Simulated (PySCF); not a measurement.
**Ionisation energy of Sg(97+) by level of theory**

Sg(97+) [He] 2s2 2p5 (2P) → Sg(98+) [He] 2s2 2p4 (3P), as a difference of total energies. All numbers are calculated (PySCF 2.14, the spin-free X2C one-electron Hamiltonian (Gaussian nucleus), in an even-tempered Gaussian basis (17 s from 95 bohr⁻², ratio 2.2; 14 p from 120 bohr⁻², ratio 2.2; 5 d from 470 bohr⁻², ratio 2.4; 5 f from 700 bohr⁻², ratio 2.4; 4 g from 1100 bohr⁻², ratio 2.4)). Correlated levels: nothing frozen; virtual orbitals above 40 to 60 times the deepest correlated orbital energy dropped. The calculations carry no spin-orbit coupling.

```tsv
method	ionisation energy (eV)
UHF	37201.6
LDA	37189.8
PBE	37200.0
PBE0	37200.9
r2SCAN	37210.1
M06-2X	37200.0
TPSS	37201.0
MP2 (all electrons)	37203.9
SCS-MP2 (all electrons)	37203.8
```

**Question.** How much does correlation contribute at MP2 (all electrons)?

**Answer.** 37203.9 − (37201.6) = 2.3 eV, measured against UHF.

Spin-orbit coupling is strong in these open shells (close to jj coupling). The scalar numbers leave it out and a first-order estimate fails, so it can dominate the gap to the real levels.

For this ion Breit and QED terms and the two-electron picture change, all absent here, outweigh the differences among the correlated methods.

For comparison: 35000 ± 400 eV (theoretical estimate listed by NIST; NIST Atomic Spectra Database, ionization energies).
